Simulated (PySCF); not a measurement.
Dipole polarisabilities along the alkali metals, charge +1

Calculated with PySCF 2.14 for the ground configurations, without spin-orbit coupling: coupled response for Hartree-Fock and DFT. Mean α in bohr³, C₆ of like pairs in atomic units.

```
                                  species    α UHF    α PBE   α PBE0    C₆ UHF    C₆ PBE   C₆ PBE0
  Li⁺ 1s2 (aug-cc-pVDZ, non-relativistic)  0.05041  0.07087  0.06389  0.004533  0.007884  0.006652
 K⁺ [Ar] (aug-cc-pVDZ-X2C, spin-free X2C)    2.945    3.300    3.116     6.102     7.089     6.523
Rb⁺ [Kr] (aug-cc-pVDZ-X2C, spin-free X2C)    6.407    6.953    6.645     24.32     27.01     25.34
Fr⁺ [Rn] (aug-cc-pVDZ-X2C, spin-free X2C)    15.82    17.07    16.18     111.6     123.2     114.7
```

(1) Fill in the row of Cs⁺ [Xe] (aug-cc-pVDZ-X2C, spin-free X2C).

These bases were built for valence shells and polarise a noble-gas core incompletely.

Results:

(1) α UHF 12.47; α PBE 13.04; α PBE0 12.60; C₆ UHF 75.97; C₆ PBE 79.98; C₆ PBE0 76.40.
